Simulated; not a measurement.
H$_{3}$AlCl$_{2}$N, doublet, at a GFN2-xTB geometry (such geometries of metal compounds can be far from the true shape) (the spin is typed, not shown lowest).

The program was given this input:
Input:
```yaml
crystal:
  periodic: [false, false, false]
  atoms:
    - {symbol: Al, position_ang: [0.48366782, 0.09131644, 0.53683836]}
    - {symbol: Cl, position_ang: [1.07137111, 0.91970298, -1.28103677]}
    - {symbol: Cl, position_ang: [-1.50047840, 0.23094568, 1.15324477]}
    - {symbol: N, position_ang: [0.12651682, -1.98422410, -0.42775110]}
    - {symbol: H, position_ang: [-0.58747859, -1.81195749, -1.13335513]}
    - {symbol: H, position_ang: [-0.23377482, -2.68085141, 0.21739859]}
    - {symbol: H, position_ang: [0.94277789, -2.36576328, -0.89622044]}
basis:
  gaussian:
    orbitals: def2-SVP
hamiltonian:
  xc: b3lyp
magnetization: {spin_polarized: true, initial_magnetization: 1}
```

### Question
What <S^2> does B3LYP/def2-SVP run with an electronic-structure code give?

### Answer
0.751

### Question
Estimate the total energy that B3LYP/def2-SVP returns for this input.

### Answer
-1219.1573 Eh

### Question
What is the computed number of basis functions (B3LYP/def2-SVP)?

### Answer
83
